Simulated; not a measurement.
Two isomers of C3H9AlS: A = `C[C](C)([AlH2])S`, B = `C[CH](C)[AlH][SH]`.

Program: an electronic-structure code. Geometries: PBE0-D4/def2-TZVP. ΔE: electronic, gas phase. CBS: MP2 limit from def2 TZ/QZ plus the TZ coupled-cluster correction, frozen cores. DFT in def2-TZVPP. B3LYP here is the variant with VWN-RPA as its local correlation; programs differ in this. Each species was taken in one conformer, which may not be the lowest.

**Question.** Which isomer does CCSD(T)/CBS put lower? Give the gap. (Best estimate.)

**Answer.** Computed: B, by 163.9 kJ/mol.

**Question.** Give E(B) − E(A) in kJ/mol with PBE0-D4, HF/def2-TZVPP, B3LYP, PBE-D4, MP2/def2-TZVPP, B3LYP-D4, r2SCAN-D4. (Best estimate.)

**Answer.** The calculation gave: PBE0-D4 -165.6, HF/def2-TZVPP -174.6, B3LYP -171.0, PBE-D4 -162.3, MP2/def2-TZVPP -163.0, B3LYP-D4 -163.9, r2SCAN-D4 -169.8. None reverses the order clearly.

Largest T1 diagnostic: 0.010.

In def2-TZVPP, CCSD(T) changes the Hartree–Fock value by +10.3 kJ/mol (the triples alone add +2.4 kJ/mol) and MP2 changes it by +11.7 kJ/mol. The D4 term adds +7.2 kJ/mol with B3LYP and +3.4 kJ/mol with PBE0; it sums over pairs of atoms, weighted by their polarisabilities, and B3LYP, whose exchange is more repulsive, gets the larger term.

Wall-clock times of runs on species here (14 atoms): PBE-D4/def2-TZVPP single point (2 runs), 3.9 to 4 s each; r2SCAN-D4/def2-TZVPP single point (2 runs), 7.5 to 8 s each; PBE0-D4/def2-TZVP relaxation (2 runs), 32 to 35 s each; CCSD(T)/def2-TZVPP single point (2 runs), 15 to 16 min each. They ran on 4 threads of Arm Neoverse V1. The hosts were shared, and the program was a development build.
